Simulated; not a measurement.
Input (LC-wPBE/def2-TZVPD):

Input:
```yaml
crystal:
  periodic: [false, false, false]
  atoms:
    - {symbol: Si, position_ang: [-0.00000000, -0.00000000, -1.11076541]}
    - {symbol: S, position_ang: [0.00000000, 0.00000000, 0.97191974]}
basis:
  gaussian:
    orbitals: def2-TZVPD
hamiltonian:
  xc: {name: LC-wPBE}
total_charge: 1
magnetization: {spin_polarized: true, initial_magnetization: 1}
output: {forces: true}
```

End of the output:

```
integrals: 0.02 GiB planned
568 factors; their error is unknown
integrals: 0.06 GiB planned
198 factors; integrals over basis functions are off by at most 2.6e-4 eV
mean field: 0.28 GiB planned
mean field evaluation 1: about -18689.9405 eV, gradient 3.0e1 eV
mean field evaluation 2: about -18676.9834 eV, gradient 5.7e1 eV
mean field evaluation 4: about -18696.4042 eV, gradient 1.6e0 eV
mean field evaluation 8: about -18696.4455 eV, gradient 1.7e-1 eV
mean field evaluation 16: about -18696.4446 eV, gradient 3.5e-3 eV
mean field evaluation 32: about -18697.0895 eV, gradient 4.8e-2 eV
mean field -18697.08912839 eV, -687.1053521260 hartree, gradient 2.3e-5 eV, S^2 0.756114; 3 other end points of the search recorded, 0 dependent functions left out
the calculation of the forces begins
reference -18697.08912839 eV, -687.1053521262 hartree; 15, 14 occupied and 74, 75 virtual orbitals, 568 factors
Total energy: -18697.08912839 eV, -687.1053521262 hartree
Atom 0 at    -0.000000    -0.000000    -1.110765 Å, force    -0.000000    -0.000000     0.787657 eV/Å
Atom 1 at     0.000000     0.000000     0.971920 Å, force     0.000000     0.000000    -0.787657 eV/Å
Dipole moment:    -0.000000    -0.000000    -0.544087 e Å
```
